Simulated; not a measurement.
Neutral moscovium, configuration [Rn] 5f14 6d10 7p5 (a chosen configuration; the ground configuration is not known). Method: scalar-relativistic Kohn-Sham, SOGGA, spin-polarised, spherical densities, point nucleus; open shells are filled with parallel spins first (spin-orbit coupling, left out, can overturn this in heavy ions); computed with a radial shooting solver on a logarithmic mesh with Libxc functionals.

Radial electron density D(r) = 4 pi r^2 rho(r):

```
   r/bohr * D(r) (the largest magnitude, 243, reaches the edge; | marks zero)
0.0009719 |                  *
 0.001141 |                     *
 0.001328 |                       *
 0.001558 |                          *
 0.001829 |                             *
 0.002146 |                                 *
 0.002518 |                                   *
 0.002955 |                                      *
 0.003468 |                                        *
  0.00407 |                                         *
 0.004776 |                                         *
 0.005604 |                                         *
 0.006577 |                                       *
 0.007718 |                                     *
 0.008985 |                                   *
  0.01054 |                                  *
  0.01237 |                                  *
  0.01452 |                                    *
  0.01704 |                                        *
     0.02 |                                             *
  0.02347 |                                                   *
  0.02754 |                                                      *
  0.03232 |                                                      *
  0.03792 |                                                  *
   0.0445 |                                             *
  0.05222 |                                          *
  0.06129 |                                             *
  0.07135 |                                                  *
  0.08372 |                                                      *
  0.09825 |                                                    *
   0.1153 |                                             *
   0.1353 |                                      *
   0.1588 |                                      *
   0.1863 |                                         *
   0.2187 |                                          *
   0.2566 |                                  *
   0.3011 |                        *
   0.3534 |                  *
   0.4147 |                 *
   0.4866 |                  *
   0.5665 |               *
   0.6648 |           *
   0.7802 |        *
   0.9156 |      *
    1.074 |    *
    1.261 |   *
     1.48 |  *
    1.736 | *
    2.038 |*
    2.391 |*
    2.806 |*
    3.293 *
    3.834 *
    4.499 *
    5.279 *
    6.195 *
     7.27 *
    8.532 *
    10.01 *
```

D(r) has 5 maxima, at r = 0.00463, 0.0294, 0.0871, 0.203, 0.468 bohr, and minima at 0.0115, 0.0526, 0.148, 0.386 bohr, inside which lie 1.77, 10.41, 30.19, 62.90 electrons.

Cost: the calculation behind this took 0.56 s of wall time on one thread (processor not recorded).
